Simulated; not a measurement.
Isolated molecules relaxed with PBE0-D4/def2-TZVP; ΔE leaves out vibrations. CBS: MP2 limit from def2 TZ/QZ plus the TZ coupled-cluster correction, frozen cores. DFT in def2-TZVPP. B3LYP here is the variant with VWN-RPA as its local correlation; programs differ in this. For Ge outer-core shells are correlated without core-valence functions, which leaves a few kJ/mol of doubt a bond. Scalar relativity is left out up to krypton. One conformer a species, not always the lowest. Close contacts that the SMILES don't draw, and that count in the energies: Al···F 2.00 Å in `FC[S][AlH2]`.

Consider the cleavage of the Al–Ge bond: `[F][GeH]([AlH2])[SiH3]` + `FCS` → `FC[S][AlH2]` + `[F][GeH2][SiH3]`.

CCSD(T)/CBS gives -23.2 kcal/mol.

(1) Another level gave -25.0 kcal/mol. Which?
A. B3LYP/def2-TZVPP
B. CCSD(T)/def2-TZVPP
C. MP2/def2-TZVPP
D. PBE/def2-TZVPP

Largest T1 diagnostic among the species: 0.013.

Results:

(1) C. MP2/def2-TZVPP -25.0, CCSD(T)/def2-TZVPP -23.1, B3LYP -20.0, PBE -18.6 kcal/mol.

From PBE to PBE0 (25 % exact exchange), in def2-TZVPP and without D4, ΔE moves by −1.4 kcal/mol.

CCSD(T)/CBS has its own doubt, a few kJ/mol and more with outer-core shells, so smaller differences from it don't rank the levels.

Wall-clock times of runs on species here (6 to 10 atoms): PBE0-D4/def2-TZVPP single point (4 runs), 1.2 to 3.6 s each on 2 to 4 threads; PBE0-D4/def2-TZVP vibrational analysis (3 runs), 38 to 82 s each on 2 threads. They ran on various AMD EPYC and Arm Neoverse processors. The hosts were shared, so the times are rough. The program was a development build.
